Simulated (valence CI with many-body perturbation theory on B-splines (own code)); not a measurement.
Hyperfine factors and g values of Fr46+

Level of theory: configuration interaction combined with many-body perturbation theory (CI+MBPT): five valence electrons over a frozen Dirac-Fock core [Kr], radial functions for each j: 7 s, 7 p, 8 d, 6 f, 4 g, 1 h, with the one-electron correlation potential Σ1, the two-electron term Σ2, the three-electron term Σ3, Breit, model QED; selected CI, second order for the rest, scaled by the run's own slope (own B-spline code, finite nucleus).

No measured spectrum was set against this ion. As an estimate, large intervals hold to a few tenths of a per cent, small ones and those within an open d or f shell to about a per cent. Excitations out of the core, of the other parity, are not computed and may begin above about 167 eV (a cautious bound); beyond it only levels of the ground parity were kept, without lifetimes.

A/g_I is the dipole constant over the nuclear g factor μ/I (μ in nuclear magnetons, uniformly magnetised nucleus), B/Q the quadrupole constant per barn. Both hold the static response of the core; the bare values leave it out. Large factors of s and p1/2 electrons are usually good to 5 to 10 %; those of open d and f shells near neutrality can be off by tens of per cent, and small factors of p3/2, d and f electrons come from cancelling terms and can be off by a factor of two or in sign, in half-filled shells by more. B is blank for J = 1/2, where it vanishes, and for nearly pure S terms. Energies count from the lowest level.

Levels are named by their leading jj configuration (3d3/2^4 stands for four electrons in 3d with j = 3/2), which in mixed levels can hold well under half, so a name can repeat and another be missing. Letters in brackets count levels of one name in rising energy.

```csv
Level,E (cm⁻¹),g,A/g_I (MHz),A/g_I bare,B/Q (MHz/b),B/Q bare
(4d3/2^4 4d5/2) J=5/2,0,1.262,17400,18300,37000,35600
(4d3/2^3 4d5/2^2) J=5/2 [a],290480,1.334,9500,10700,12700,12100
(4d3/2^3 4d5/2^2) J=7/2 [a],336260,1.169,20500,20900,43200,41700
(4d3/2^3 4d5/2^2) J=3/2 [a],342580,1.141,27100,27400,33200,32100
(4d3/2^3 4d5/2^2) J=11/2,346000,1.099,27500,27600,-3710,-3870
(4d3/2^3 4d5/2^2) J=9/2,364450,1.134,24300,24600,41200,39700
(4d3/2^3 4d5/2^2) J=5/2 [b],378310,1.127,25300,25600,-3210,-3050
(4d3/2^3 4d5/2^2) J=1/2,392800,1.754,-16700,-13600,,
(4d3/2^3 4d5/2^2) J=7/2 [b],394590,1.066,30500,30400,-47700,-46100
(4d3/2^3 4d5/2^2) J=3/2 [b],463360,0.802,49000,47800,-44600,-43200
(4d3/2^2 4d5/2^3) J=5/2 [a],622180,1.329,6360,7480,2000,1950
(4d3/2^2 4d5/2^3) J=7/2 [a],657470,1.212,17500,18100,-1390,-1360
(4d3/2^2 4d5/2^3) J=11/2,663400,1.094,26700,26800,525,527
(4d3/2^2 4d5/2^3) J=9/2 [a],669160,1.145,22800,23200,-3370,-3270
(4d3/2^2 4d5/2^3) J=1/2 [a],683750,0.439,80900,78100,,
(4d3/2^2 4d5/2^3) J=13/2,686970,1.071,28900,28900,-16.6,1.65
(4d3/2^2 4d5/2^3) J=3/2 [a],692150,1.165,22100,22500,534,487
(4d3/2^2 4d5/2^3) J=5/2 [b],695400,1.020,32700,32500,-3530,-3390
(4d3/2^2 4d5/2^3) J=9/2 [b],719660,1.105,26100,26200,857,831
(4d3/2^2 4d5/2^3) J=7/2 [b],727400,0.986,35800,35500,-1630,-1580
(4d3/2^2 4d5/2^3) J=5/2 [c],732860,1.053,30100,30000,3110,2970
(4d3/2^2 4d5/2^3) J=3/2 [b],733970,0.864,44900,44000,2950,2900
(4d3/2^2 4d5/2^3) J=1/2 [b],757800,1.751,-22900,-19900,,
(4d3/2^2 4d5/2^3) J=7/2 [c],761360,1.032,32300,32100,1500,1440
(4d3/2^2 4d5/2^3) J=9/2 [c],794180,1.104,26200,26300,10100,9800
(4d3/2^2 4d5/2^3) J=3/2 [c],847530,1.183,20400,20900,-8410,-8170
(4d3/2^2 4d5/2^3) J=5/2 [d],865450,1.181,20300,20800,7500,7280
(4d3/2 4d5/2^4) J=5/2 [a],996790,1.250,11500,12200,-15400,-14700
(4d3/2 4d5/2^4) J=7/2 [a],1033700,1.185,19900,20400,-47500,-45900
(4d3/2 4d5/2^4) J=3/2 [a],1043600,1.010,29800,29500,-34500,-33300
(4d3/2 4d5/2^4) J=11/2,1044100,1.075,28000,28000,3280,3470
(4d3/2 4d5/2^4) J=9/2,1067500,1.118,24600,24800,-48700,-47100
(4d3/2 4d5/2^4) J=5/2 [b],1084300,1.110,25200,25400,7770,7490
(4d3/2 4d5/2^4) J=7/2 [b],1097000,1.020,31800,31500,53600,51800
(4d3/2 4d5/2^4) J=1/2,1120100,1.368,-9740,-8520,,
(4d3/2 4d5/2^4) J=3/2 [b],1185100,0.856,48000,47000,50900,49300
(4d5/2^5) J=5/2,1403700,1.160,19500,19800,-47800,-46100
```

The run behind this took 8.2 min (wall time) on one thread of Intel Xeon at 2.3 GHz. The host was shared with other jobs, which can slow a run.
